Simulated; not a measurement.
The numbers below are computed, except where a source is named.
All-electron atom: Fl in [Rn] 5f14 6d10 7s1 7p3 (a chosen configuration; the ground configuration is not known).

Level of theory: Dirac Kohn-Sham, PBE, spin-unpolarised, spherical densities, finite nucleus; open shells fill j = l - 1/2 first; Fermi nuclear charge, rms radius 6.1 fm (estimated from 0.836 A^(1/3) + 0.57 fm) (a radial shooting solver on a logarithmic mesh with Libxc functionals).

Energy parts (hartree):
total: -49745.7820
kinetic: 72517.0022
electron-nucleus: -139145.7508
Hartree: 17612.4790
exchange-correlation: -729.5124

Orbitals (lengths in bohr, moments of r in powers of bohr; r(max) is where P^2 peaks):
| orbital | occ. | eigenvalue (hartree) | r(max) | <r^2> |
|---|---|---|---|---|
| 1s1/2 | 2 | -7383.686 | 0.005021 | 0.0001322 |
| 2s1/2 | 2 | -1513.506 | 0.03342 | 0.001869 |
| 2p1/2 | 2 | -1478.550 | 0.02144 | 0.001187 |
| 2p3/2 | 4 | -1037.071 | 0.03385 | 0.002335 |
| 3s1/2 | 2 | -407.2154 | 0.09661 | 0.01242 |
| 3p1/2 | 2 | -389.2754 | 0.08752 | 0.01077 |
| 3p3/2 | 4 | -282.2206 | 0.1115 | 0.01675 |
| 3d3/2 | 4 | -253.3154 | 0.08411 | 0.01222 |
| 3d5/2 | 6 | -235.4612 | 0.08990 | 0.01373 |
| 4s1/2 | 2 | -117.3621 | 0.2142 | 0.05586 |
| 4p1/2 | 2 | -108.3883 | 0.2081 | 0.05390 |
| 4p3/2 | 4 | -77.71470 | 0.2518 | 0.07780 |
| 4d3/2 | 4 | -63.60019 | 0.2377 | 0.07358 |
| 4d5/2 | 6 | -58.74757 | 0.2488 | 0.08029 |
| 4f5/2 | 6 | -40.25098 | 0.2028 | 0.06831 |
| 4f7/2 | 8 | -38.81507 | 0.2075 | 0.07124 |
| 5s1/2 | 2 | -31.00374 | 0.4259 | 0.2148 |
| 5p1/2 | 2 | -26.92632 | 0.4287 | 0.2215 |
| 5p3/2 | 4 | -18.03866 | 0.5100 | 0.3156 |
| 5d3/2 | 4 | -12.05925 | 0.5255 | 0.3532 |
| 5d5/2 | 6 | -10.81699 | 0.5479 | 0.3856 |
| 6s1/2 | 2 | -5.91482 | 0.8381 | 0.8746 |
| 6p1/2 | 2 | -4.40331 | 0.8756 | 0.9878 |
| 5f5/2 | 6 | -3.72604 | 0.5840 | 0.5150 |
| 5f7/2 | 8 | -3.45518 | 0.5960 | 0.5398 |
| 6p3/2 | 4 | -2.47223 | 1.067 | 1.522 |
| 6d3/2 | 4 | -0.72933 | 1.256 | 2.522 |
| 6d5/2 | 6 | -0.56971 | 1.331 | 2.933 |
| 7s1/2 | 1 | -0.56581 | 1.889 | 5.306 |
| 7p1/2 | 2 | -0.24686 | 2.200 | 8.289 |
| 7p3/2 | 1 | -0.09250 | 3.074 | 18.36 |

The highest occupied level is 7p3/2 at -2.517 eV. The density falls to 0.001 e/bohr^3 at r = 4.78 bohr. The electron density at the nucleus is 4.196e+07 e/bohr^3.

Time and hardware: the calculation behind this needed 0.3 s on one thread of Arm Neoverse N1. The host was shared, so the time is rough.
